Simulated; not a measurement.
The numbers below are computed, except where a source is named.
Mn, configuration [Ar] 3d5 4s2. Level of theory: scalar-relativistic Kohn-Sham, r2SCAN, spin-polarised, spherical densities, finite nucleus; open shells are filled with parallel spins first; meta-GGA in the generalised Kohn-Sham scheme; Fermi nuclear charge, rms radius 3.7057 fm (a radial shooting solver on a logarithmic mesh with Libxc functionals).

Normalised radial functions P(r) = r R(r), r in bohr:

| r | 3p up | 4s down | 3d down |
|---|---|---|---|
| 0.00402 | 0.0030 | 0.0228 | 0.0000 |
| 0.006094 | 0.0065 | 0.0326 | 0.0000 |
| 0.009313 | 0.0143 | 0.0453 | 0.0001 |
| 0.01412 | 0.0304 | 0.0598 | 0.0003 |
| 0.0214 | 0.0630 | 0.0730 | 0.0010 |
| 0.0327 | 0.1267 | 0.0774 | 0.0032 |
| 0.04957 | 0.2344 | 0.0601 | 0.0096 |
| 0.07514 | 0.3896 | 0.0091 | 0.0276 |
| 0.1139 | 0.5468 | -0.0714 | 0.0730 |
| 0.1741 | 0.5658 | -0.1336 | 0.1747 |
| 0.2638 | 0.2476 | -0.0881 | 0.3533 |
| 0.4 | -0.4220 | 0.0855 | 0.5905 |
| 0.6112 | -1.0441 | 0.2266 | 0.7932 |
| 0.9265 | -1.0509 | 0.1014 | 0.8135 |
| 1.404 | -0.5722 | -0.2331 | 0.6409 |
| 2.129 | -0.1608 | -0.5269 | 0.4183 |
| 3.253 | -0.0190 | -0.5610 | 0.2452 |
| 4.931 | -0.0008 | -0.3390 | 0.1144 |
| 7.475 | 0.0000 | -0.1021 | 0.0333 |
| 11.42 | 0.0000 | -0.0115 | 0.0042 |

3p up: eigenvalue -58.445 eV, 1 radial node at r = 0.314 bohr, <r> = 0.904 bohr, 90 % of the charge inside 1.39 bohr. 4s down: eigenvalue -4.556 eV, 3 radial nodes at r = 0.0792, 0.334, 1.06 bohr, <r> = 3.40 bohr, 90 % of the charge inside 5.18 bohr. 3d down (empty): eigenvalue -2.738 eV, 0 radial nodes, <r> = 1.46 bohr, 90 % of the charge inside 2.79 bohr.

The calculation behind this needed 0.22 s on one thread (processor not recorded).
